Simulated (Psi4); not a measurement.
BO, charge +1, triplet, at a GFN2-xTB geometry of the parent state (a state made from the parent by changing its charge; the spin is typed, not shown lowest); TPSS/6-311G** (Psi4).

Psi4 was given this input:
```
memory 2 GB

molecule {
1 3
B    -0.00000000   -0.00000000   -0.70456544
O     0.00000000    0.00000000    0.44035340
}

set {
  basis 6-311g**
  reference uks
}

energy('tpss')
print_variables()
```

It wrote (shortened):

```
   => Loading Basis Set <=

    Name: 6-311G**
    Role: ORBITAL
    Keyword: BASIS

         ---------------------------------------------------------
                                   SCF
               by Justin Turney, Rob Parrish, Andy Simmonett
                          and Daniel G. A. Smith
                              UKS Reference
         ---------------------------------------------------------

  ==> Geometry <==

    Molecular point group: c2v
    Full point group: C_inf_v

    Geometry (in Angstrom), charge = 1, multiplicity = 3:

       Center              X                  Y                   Z               Mass
    ------------   -----------------  -----------------  -----------------  -----------------
         B            0.000000000000     0.000000000000    -0.678148789559    11.009305360000
         O            0.000000000000     0.000000000000     0.466770050441    15.994914619570

  Running in c2v symmetry.

  Rotational constants: A = ************  B =      1.97214  C =      1.97214 [cm^-1]
  Rotational constants: A = ************  B =  59123.15330  C =  59123.15330 [MHz]
  Nuclear repulsion =   18.487850568342470

  Charge       = 1
  Multiplicity = 3
  Electrons    = 12
  Nalpha       = 7
  Nbeta        = 5

  ==> Algorithm <==

  SCF Algorithm Type is DF.
  DIIS enabled.
  MOM disabled.
  Fractional occupation disabled.
  Guess Type is SAD.
  Energy threshold   = 1.00e-06
  Density threshold  = 1.00e-06
  Integral threshold = 1.00e-12

  ==> Primary Basis <==

  Basis Set: 6-311G**
    Blend: 6-311G**
    Number of shells: 16
    Number of basis functions: 36
    Number of Cartesian functions: 38
    Spherical Harmonics?: true
    Max angular momentum: 2

  ==> DFT Potential <==

   => LibXC <=

    Version 7.1.2
    S. Lehtola, C. Steigemann, M. J. T. Oliveira, and M. A. L. Marques,  SoftwareX 7, 1–5 (2018) (10.1016/j.softx.2017.11.002)

   => Composite Functional: TPSS <=

    TPSS Meta-GGA XC Functional

    J. Tao, et al., Phys. Rev. Lett., 91, 146401, 2003

    Deriv               =              1
    GGA                 =           TRUE
    Meta                =           TRUE

    Exchange Hybrid     =          FALSE
    MP2 Hybrid          =          FALSE

   => Exchange Functionals <=

    1.0000   XC_MGGA_X_TPSS

   => Correlation Functionals <=

    1.0000   XC_MGGA_C_TPSS

   => LibXC Density Thresholds  <==

    XC_MGGA_C_TPSS:  1.00E-15
    XC_MGGA_X_TPSS:  1.00E-15

   => Molecular Quadrature <=

[...]
   @S^2 Expected:                2.000000000E+00
   @S^2 Observed:                2.001872169E+00
   @S   Expected:                1.000000000E+00
   @S   Observed:                1.000000000E+00

    Orbital Energies [Eh]
    ---------------------

    Alpha Occupied:

[...]
       5A1    -0.645171

    Alpha Virtual:

[...]
    Beta Occupied:

[...]
    Beta Virtual:

[...]
      18A1    49.367183

    Final Occupation by Irrep:
             A1    A2    B1    B2
    DOCC [     4,    0,    0,    1 ]
    SOCC [     1,    0,    1,    0 ]
    NA   [     5,    0,    1,    1 ]
    NB   [     4,    0,    0,    1 ]

  @DF-UKS Final Energy:   -99.53356394616573

   => Energetics <=

    Nuclear Repulsion Energy =             18.4878505683424699
    One-Electron Energy =                -167.1879191422709710
    Two-Electron Energy =                  61.5360966754910237
    DFT Exchange-Correlation Energy =     -12.3695920477282577
    Empirical Dispersion Energy =           0.0000000000000000
    VV10 Nonlocal Energy =                  0.0000000000000000
    Total Energy =                        -99.5335639461657280

  UHF NO Occupations:
  HONO-2 :    4 A1 1.9995566
  HONO-1 :    1 B1 1.0000000
  HONO-0 :    5 A1 1.0000000
  LUNO+0 :    6 A1 0.0004434
  LUNO+1 :    2 B2 0.0004225
  LUNO+2 :    7 A1 0.0000698
  LUNO+3 :    8 A1 0.0000005

Computation Completed

Properties will be evaluated at   0.000000,   0.000000,   0.000000 [a0]

Properties computed using the SCF density matrix

 Multipole Moments:

 ------------------------------------------------------------------------------------
     Multipole            Electronic (a.u.)      Nuclear  (a.u.)        Total (a.u.)
 ------------------------------------------------------------------------------------

 L = 1.  Multiply by 2.5417464519 to convert [e a0] to [Debye]
 Dipole X            :          0.0000000            0.0000000            0.0000000
 Dipole Y            :          0.0000000            0.0000000            0.0000000
 Dipole Z            :         -1.5825357            0.6489630           -0.9335727
 Magnitude           :                                                    0.9335727

 ------------------------------------------------------------------------------------

  Variable Map:
  ----------------------------------------------------------------------------
[...]
  Array Variable Map:
  ----------------------------------------------------------------------------
[...]
[...]
```
